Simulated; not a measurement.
Born–Oppenheimer molecular dynamics of BCl₂H₆NSi (11 atoms, charge 0, multiplicity 1). It starts at the highest image of a converged band. Of that band: Neighbouring images differ by up to 1.9 eV, so the band resolves the path poorly. A vibrational analysis at the climbing image gives one clearly imaginary mode, 1262i cm⁻¹: a first-order saddle point.

The calculation used an electronic-structure code, RKS PBE-D4/6-31G*.

```json
{"ensemble": "NVE (velocity Verlet)", "time step": "0.5 fs", "steps asked": "200", "starting velocities drawn for": "100 K", "seed": "5354"}
```

First frame:

```xyz
11
Properties=species:S:1:pos:R:3
B -0.231 0.238 0.419
N 0.292 -0.341 1.760
H -0.295 -1.024 2.243
H 1.295 -0.521 1.835
Cl 1.069 0.388 -0.850
Cl -1.844 -0.457 -0.065
Si -0.776 2.454 0.771
H -1.231 2.727 -0.626
H -1.911 2.720 1.720
H 0.367 3.369 1.108
H -0.129 0.984 1.661
```

**Question.** How far do the bonds stretch over the last three quarters of this one trajectory? (Pairs bonded in most of those frames.)

**Answer.** 
```json
{"bond": "B1–N2", "mean (Å)": "1.416", "spread (Å)": "0.028", "shortest": "1.36", "longest": "1.48"}
{"bond": "B1–Cl5", "mean (Å)": "1.786", "spread (Å)": "0.045", "shortest": "1.71", "longest": "1.86"}
{"bond": "B1–Cl6", "mean (Å)": "1.798", "spread (Å)": "0.048", "shortest": "1.73", "longest": "1.87"}
{"bond": "N2–H3", "mean (Å)": "1.021", "spread (Å)": "0.010", "shortest": "1.00", "longest": "1.04"}
{"bond": "N2–H4", "mean (Å)": "1.022", "spread (Å)": "0.013", "shortest": "1.00", "longest": "1.04"}
{"bond": "Si7–H8", "mean (Å)": "1.494", "spread (Å)": "0.010", "shortest": "1.47", "longest": "1.51"}
{"bond": "Si7–H9", "mean (Å)": "1.501", "spread (Å)": "0.014", "shortest": "1.48", "longest": "1.52"}
{"bond": "Si7–H10", "mean (Å)": "1.505", "spread (Å)": "0.022", "shortest": "1.47", "longest": "1.54"}
{"bond": "Si7–H11", "mean (Å)": "1.492", "spread (Å)": "0.050", "shortest": "1.40", "longest": "1.58"}
```

Pairs bonded in part of these frames only: B1–H11 12 %.

Mean temperature of the second half: 1471 K. The conserved energy stayed within 0.056 meV per atom of its start (net change 0.015 meV per atom), so the integration is sound. The kinetic energy rose, since the run started high on the potential surface and went downhill. It ends in pieces (BCl2H2N + H4Si), so much of that is their flight and rotation, not heat. A run of 0.1 ps of so small a system gives no equilibrium averages. The orbitals stay closed-shell, which can raise the energy where a bond breaks towards radicals; this wasn't checked here.

Time of the run: 3.6 min on 2 threads of Intel(R) Xeon(R) 6975P-C (Granite Rapids) (shared host), peak memory 0.17 GiB.
